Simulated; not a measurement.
Results of a calculation; reference values are marked as such.
Problem. The mean radii <r> (bohr) of the occupied orbitals of an atom or ion are listed with their occupations. Level of theory: scalar-relativistic Kohn-Sham, LDA (Slater exchange, VWN5 correlation), spin-polarised, spherical densities, finite nucleus; Fermi nuclear charge, rms radius of each element as measured or else 0.836 A^(1/3) + 0.57 fm (a radial shooting solver on a logarithmic mesh with Libxc functionals).

orbital  occ.      <r>
1s up       1  0.01388
1s down     1  0.01388
2s up       1  0.05780
2s down     1  0.05779
2p up       3  0.05350
2p down     3  0.05350
3s up       1   0.1411
3s down     1   0.1412
3p up       3   0.1421
3p down     1   0.1422

Name the element and its charge. Open shells, if any, are filled with parallel spins first.

Solution. Z = 91, protactinium, charge +75: Pa75+ in [Ne] 3s2 3p4. The 1s radius gives Z: for a bare nucleus <r> = (2 gamma + 1)/(2Z) with gamma = sqrt(1 - (Z/c)^2), 0.01371 bohr for Z = 91, and screening makes it slightly larger (0.01388 here). The occupations add up to 16, and the charge is Z minus that.

Time and hardware: the run behind this took 0.11 s of wall time on one thread (processor not recorded).
